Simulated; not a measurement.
All-electron atom: the scandium ion Sc+ in [Ar] 4s1 4d1 (not the ground configuration). All-electron calculation, scalar-relativistic Kohn-Sham, r2SCAN, spin-unpolarised, spherical densities, finite nucleus; meta-GGA in the generalised Kohn-Sham scheme; Fermi nuclear charge, rms radius 3.5459 fm. Program: a radial shooting solver on a logarithmic mesh with Libxc functionals.

Normalised radial functions P(r) = r R(r), r in bohr:

```
   r/bohr * 2p (the largest magnitude, 1.75, reaches the edge; | marks zero)
 0.002383 *
 0.003178 *
 0.004205 *
 0.005608 *
 0.007421 *
 0.009897 |*
   0.0132 |*
  0.01747 | *
   0.0233 |   *
  0.03082 |     *
  0.04111 |         *
  0.05439 |               *
  0.07255 |                      *
  0.09676 |                               *
    0.128 |                                         *
   0.1708 |                                                  *
   0.2259 |                                                      *
   0.3013 |                                                   *
   0.4019 |                                        *
   0.5318 |                         *
   0.7093 |           *
   0.9385 |   *
    1.252 |*
    1.669 *
    2.209 *
    2.946 *
    3.898 *
    5.199 *
    6.879 *
    9.175 *
    12.24 *
    16.19 *
```

2p: eigenvalue -410.20 eV, 0 radial nodes, <r> = 0.307 bohr, 90 % of the charge inside 0.505 bohr.

Run time: the run behind this needed 0.08 s (wall time) on one thread of Arm Neoverse V2. The host was shared with other jobs, which can slow a run.
